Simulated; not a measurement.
Es III, configuration [Rn] 5f11. Calculated with a radial shooting solver on a logarithmic mesh with Libxc functionals: scalar-relativistic Kohn-Sham, BLYP, spin-polarised, spherical densities, point nucleus; open shells are filled with parallel spins first (spin-orbit coupling, left out, can overturn this in heavy ions).

Unscreened Slater integrals over Kohn-Sham orbitals (hartree). They are taken over the spin-up orbitals.

| integral | value |
|---|---|
| F0(5f,5f) | 0.80608 |
| F2(5f,5f) | 0.39467 |
| F4(5f,5f) | 0.25618 |
| F6(5f,5f) | 0.18760 |
| F0(5f,6p) | 0.63168 |
| F2(5f,6p) | 0.27407 |
| G2(5f,6p) | 0.17959 |
| G4(5f,6p) | 0.13169 |
| F0(5f,6s) | 0.74155 |
| G3(5f,6s) | 0.22995 |
| F0(6p,6p) | 0.55715 |
| F2(6p,6p) | 0.30353 |
| F0(6p,6s) | 0.61552 |
| G1(6p,6s) | 0.37220 |
| F0(6s,6s) | 0.70661 |

Derived for the open shells (J is the average intra-shell exchange parameter used in DFT+U). 5f: F4/F2 = 0.649, F6/F2 = 0.475, J = (286 F2 + 195 F4 + 250 F6)/6435 = 0.03259 hartree.

Run time: the calculation behind this needed 0.36 s on one thread (processor not recorded).
